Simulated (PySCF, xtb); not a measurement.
Ga(H)2(Me)(NH3) (CH8GaN), SMILES N.[CH3][GaH2] (of its parts, which are bonded in the computed structure), neutral, multiplicity 1.

xtb with GFN2-xTB at its own geometry gives an orbital gap of 6.92 eV and a dipole moment of 5.80 D.

Geometry: B3LYP-D3(BJ)/def2-SVP. The structure was generated by enumeration; whether it is a known compound was not checked.

Task: What does PBE/def2-TZVPD (PySCF) give? (The exact figures need the calculation; the answer reports its results.)

Result: gap 4.62 eV (levels -5.91 and -1.28 eV), dipole 4.69 D.
